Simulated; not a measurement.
A set of 12 reactions (hydrolysis), with CCSD(T)/CBS values in kJ/mol:

```
                                                          reaction      ΔE
                        `[F][Cd][Cl]` + H₂O → `[OH][Cd][Cl]` + H–F    27.1
                       `[SH][Mg][Cl]` + H₂O → `[OH][Mg][SH]` + HCl    80.7
                               `CC1CCCC1` + H₂O → `OC1CCCC1` + CH₄    35.7
                           `B[SiH2]CBr` + H₂O → `O[SiH2]CBr` + BH₃  -109.9
`[OH][Sn]([OH])([F])[Cl]` + H₂O → `[OH][Sn]([OH])([OH])[Cl]` + H–F    24.5
                   `F[SiH2]N[SiH3]` + H₂O → `O[SiH2]N[SiH3]` + H–F    47.4
                     `[AlH2][BH]CCl` + H₂O → `O[BH][AlH2]` + `CCl`  -119.4
       `[CH3][Sb]([CH3])[SH]` + H₂O → `[CH3][Sb]([CH3])[OH]` + H₂S    44.9
           `CC(C)[Si](Cl)(Cl)Cl` + H₂O → `O[Si](Cl)(Cl)Cl` + `CCC`   -90.8
                   `C=N[CH2][GeH3]` + H₂O → `O[CH2][GeH3]` + `C=N`    55.7
                `B[SiH]([SiH3])Cl` + H₂O → `B[SiH](O)[SiH3]` + HCl    20.0
                  `[SiH3][AlH][Cl]` + H₂O → `[OH][AlH][Cl]` + SiH₄  -136.2
```

Program: an electronic-structure code. Geometries: PBE0-D4/def2-TZVP. ΔE: electronic, gas phase. CCSD(T)/CBS adds triple-zeta CCSD(T) − MP2 to the extrapolated MP2 energy (def2 sets, frozen cores). This one scheme is used for every species. Functionals use def2-TZVPP. B3LYP here is the variant with VWN-RPA as its local correlation; programs differ in this. Elements past krypton have def2 core potentials. For Br, Cd, Ge, Mg, Sb, Sn outer-core shells are correlated without core-valence functions, which leaves a few kJ/mol of doubt a bond. Scalar relativity is left out up to krypton. One conformer a species, not always the lowest. Close contacts that the SMILES don't draw, and that count in the energies: Cl···B 2.18 Å in `[AlH2][BH]CCl`.

Problem. Give the mean, mean absolute and largest difference (level minus CCSD(T)/CBS, kJ/mol) for: PBE-D4, r2SCAN-D4, PBE0-D4, B3LYP-D4, ωB97M-V, PBE, PBE0, B3LYP, MP2/def2-TZVPP, CCSD(T)/def2-TZVPP, MP2/def2-QZVPP, SCS-MP2/def2-QZVPP, HF/CBS(def2), MP2/CBS(def2). (Estimate.)

Solution. The program gave:
```json
{"level": "PBE-D4", "mean": "3.1", "mean absolute": "5.4", "largest": "18.2"}
{"level": "r2SCAN-D4", "mean": "-1.7", "mean absolute": "3.9", "largest": "-11.9"}
{"level": "PBE0-D4", "mean": "3.1", "mean absolute": "4.8", "largest": "14.3"}
{"level": "B3LYP-D4", "mean": "-3.2", "mean absolute": "4.7", "largest": "-11.6"}
{"level": "ωB97M-V", "mean": "-3.0", "mean absolute": "4.7", "largest": "-8.6"}
{"level": "PBE", "mean": "0.9", "mean absolute": "5.7", "largest": "17.2"}
{"level": "PBE0", "mean": "1.0", "mean absolute": "5.2", "largest": "12.4"}
{"level": "B3LYP", "mean": "-6.8", "mean absolute": "9.7", "largest": "-22.9"}
{"level": "MP2/def2-TZVPP", "mean": "-2.6", "mean absolute": "4.9", "largest": "-12.7"}
{"level": "CCSD(T)/def2-TZVPP", "mean": "-3.1", "mean absolute": "3.1", "largest": "-5.7"}
{"level": "MP2/def2-QZVPP", "mean": "-0.7", "mean absolute": "5.0", "largest": "-11.2"}
{"level": "SCS-MP2/def2-QZVPP", "mean": "-3.8", "mean absolute": "4.1", "largest": "-13.4"}
{"level": "HF/CBS(def2)", "mean": "-9.8", "mean absolute": "18.4", "largest": "-39.6"}
{"level": "MP2/CBS(def2)", "mean": "0.5", "mean absolute": "5.5", "largest": "-9.6"}
```

The largest T1 diagnostic in the set is 0.015, for `[F][Cd][Cl]` (customary mark 0.02).

CCSD(T)/CBS is a level of theory with its own doubt, and the functionals carry their triple-zeta basis error, so these figures describe this set and don't rank the functionals.

Wall times of runs on species here (2 to 18 atoms): PBE-D4/def2-TZVPP single point (34 runs), 0.2 to 14 s each on 2 to 4 threads, plus one NVIDIA H100 GPU for 3 of the runs; B3LYP-D4/def2-TZVPP single point (34 runs), 0.25 to 16 s each on 2 to 4 threads, plus one NVIDIA H100 GPU for 3 of the runs; B97M-V/def2-TZVPP single point (29 runs), 0.45 to 17 s each on 2 to 4 threads, plus one NVIDIA H100 GPU for 3 of the runs; CCSD(T)/def2-QZVPP single point (11 runs), 0.75 s to 3.2 min each on 2 threads, plus one NVIDIA H100 GPU for one of the runs; MP2/def2-QZVPP single point (23 runs), 2.6 to 34 s each on 2 to 4 threads, plus one NVIDIA H100 GPU for 3 of the runs; PBE0-D4/def2-TZVP vibrational analysis (28 runs), 0.8 s to 3.1 min each on 2 to 4 threads, plus one NVIDIA H100 GPU for 3 of the runs. They ran on various AMD EPYC, Arm Neoverse and Intel Xeon processors (where recorded). Some hosts and some GPUs were shared, and the program was a development build.
